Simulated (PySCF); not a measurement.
# How methods differ on the ionisation energy of Fm

Fm [Rn] 5f12 7s2 (high-spin determinant) → Fm⁺ [Rn] 5f12 7s1 (high-spin determinant), as a difference of total energies. Calculation: PySCF 2.14, in cc-pVDZ-X2C; the spin-free X2C one-electron Hamiltonian (Gaussian nucleus). Correlated levels: valence: [Xe] 4f14 5d10 frozen. The calculations carry no spin-orbit coupling.

```csv
method,ionisation energy (eV)
UHF,5.247
MP2 (valence),6.340
SCS-MP2 (valence),6.313
CCSD (valence),6.168
CCSD(T) (valence),6.270
```

Q: How much does correlation contribute at CCSD(T) (valence)?

A: 6.270 − (5.247) = 1.023 eV, measured against UHF.

Errors of the correlated levels include the incompleteness of this basis and the frozen core.

One determinant can mix LS terms or lose the atom's symmetry, so its energy needn't be that of a pure term.

For comparison: 6.5 ± 0.07 eV (semi-empirical (NIST evaluation); NIST Atomic Spectra Database, ionization energies).
